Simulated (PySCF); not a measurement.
# C6H9S: g tensor and hyperfine couplings

Compound: C6H9S (doublet state).
Structure used (GFN2-xTB), in Å, numbered top down from 1:
```xyz
16
C6H9S angstrom
C      2.650    0.065   -0.891
C      1.841    0.732    0.076
S      1.498   -0.483    1.541
C      0.178   -1.500    0.769
C     -0.978   -0.710    0.437
C     -1.887    0.027    0.173
C     -3.016    0.870   -0.150
H      3.713    0.000   -0.757
H      2.204   -0.569   -1.635
H      2.331    1.553    0.591
H      0.838    0.996   -0.252
H      0.601   -1.982   -0.114
H     -0.064   -2.256    1.518
H     -3.345    0.678   -1.171
H     -2.730    1.918   -0.062
H     -3.840    0.670    0.534
```

The hyperfine couplings belong to this conformer and change with its torsions.

Identity: `[CH2]CSCC#CC` [radical].

Level of theory: UKS B3LYP, pcH-1 on C H S, non-relativistic, mean-field spin-orbit, GIAO (PySCF). The structure is a single GFN2-xTB conformer in the gas phase; no vibrational or solvent corrections. The geometry wasn't refined by DFT: couplings that depend on bond lengths, twists or pyramidal angles can differ widely from those at the functional's own minimum. The SCF solution wasn't tested for stability.

- g1, g2, g3: 2.00129, 2.00260, 2.00405
- g_iso: 2.00265
- Form of g: rhombic: the two nearest values differ by 48 % of g3 − g1
- ⟨S²⟩: 0.7568 (exact 0.7500)
- HOMO–LUMO gap, α and β orbitals: 5.77, 4.07 eV
- Basis functions: 275

Hyperfine couplings atom by atom, in MHz; T1 to T3 are the principal values of the dipolar part; ρ(0) is the spin density at the nucleus:

| atom | isotope | a_iso | of which spin–orbit | T1 | T2 | T3 | Mulliken spin population | ρ(0) (bohr⁻³) |
| --- | --- | --- | --- | --- | --- | --- | --- | --- |
| C1 | 13C | 82.1 | 0.0 | -74.5 | -73.2 | 147.7 | 0.96 | 0.0730 |
| C2 | 13C | -24.2 | 0.0 | -7.6 | 1.3 | 6.3 | -0.10 | -0.0215 |
| S3 | 33S | 29.1 | 0.1 | -26.0 | -22.8 | 48.7 | 0.20 | 0.0842 |
| C4 | 13C | -1.3 | 0.0 | -0.5 | -0.4 | 0.9 | 0.00 | -0.0011 |
| C5 | 13C | -0.7 | 0.0 | -0.4 | -0.2 | 0.5 | 0.00 | -0.0006 |
| C6 | 13C | 0.2 | 0.0 | -0.4 | -0.2 | 0.5 | 0.00 | 0.0002 |
| C7 | 13C | 0.0 | 0.0 | -0.1 | -0.1 | 0.2 | 0.00 | 0.0000 |
| H8 | 1H | -54.0 | 0.0 | -35.1 | -0.9 | 36.0 | -0.04 | -0.0121 |
| H9 | 1H | -55.9 | 0.0 | -35.4 | -0.4 | 35.8 | -0.04 | -0.0125 |
| H10 | 1H | 29.5 | 0.0 | -5.2 | -2.8 | 8.0 | 0.01 | 0.0066 |
| H11 | 1H | 23.9 | 0.0 | -5.1 | -2.7 | 7.9 | 0.01 | 0.0054 |
| H12 | 1H | 6.5 | 0.0 | -3.2 | -1.7 | 4.9 | 0.01 | 0.0014 |
| H13 | 1H | 8.0 | 0.0 | -2.0 | -0.5 | 2.5 | 0.00 | 0.0018 |
| H14 | 1H | -0.1 | 0.0 | -0.4 | -0.3 | 0.7 | 0.00 | 0.0000 |
| H15 | 1H | 0.0 | 0.0 | -0.4 | -0.3 | 0.8 | 0.00 | 0.0000 |
| H16 | 1H | 0.0 | 0.0 | -0.3 | -0.2 | 0.5 | 0.00 | 0.0000 |

The Mulliken spin populations are largest on C1 (+0.96), S3 (+0.20) and C2 (-0.10). The positive populations add up to 1.19 and the negative ones to -0.19, together 2S = 1. The angles at C1 add up to 358.5°, so it is nearly planar; its axial dipolar tensor and the negative couplings of its protons fit spin in a p orbital normal to that plane.

Under fast tumbling the dipolar parts average out, and these isotropic splittings remain: 1 × 1H (H9, I = 1/2, 2 lines) with 1.99 mT, 1 × 1H (H8, I = 1/2, 2 lines) with 1.92 mT, 2 × 1H (H10/H11, I = 1/2, 3 lines) with 0.95 mT and 2 × 1H (H12/H13, I = 1/2, 3 lines) with 0.26 mT.

Class means assume fast exchange of nuclei equivalent by connectivity; if that motion is slow, each nucleus keeps its own coupling. H8 and H9 aren't averaged: C1 is flat or nearly so (angle sum 358°), and its turn about the short C1–C2 bond (1.43 Å) is taken as slow. The 1H value of +26.7 MHz is a mean of couplings from 23.9 to 29.5 MHz in this one geometry, not an average over conformers.

The 13C coupling of C1 (82.1 MHz) shows only in satellite lines or after enrichment, since that isotope makes up about 1.07 % of natural carbon.

The 33S coupling of S3 (29.1 MHz) shows only in satellite lines or after enrichment, since that isotope makes up about 0.76 % of natural sulfur.

Examples of negative spin density at the nucleus (bohr⁻³): C2 (-0.0215), H9 (-0.0125) and H8 (-0.0121).

The PySCF run behind this (16 atoms in its input) took 81 s of wall time on one thread of Arm Neoverse V1, with a peak memory of 0.97 GiB. The host was shared with other jobs, which can slow a run.
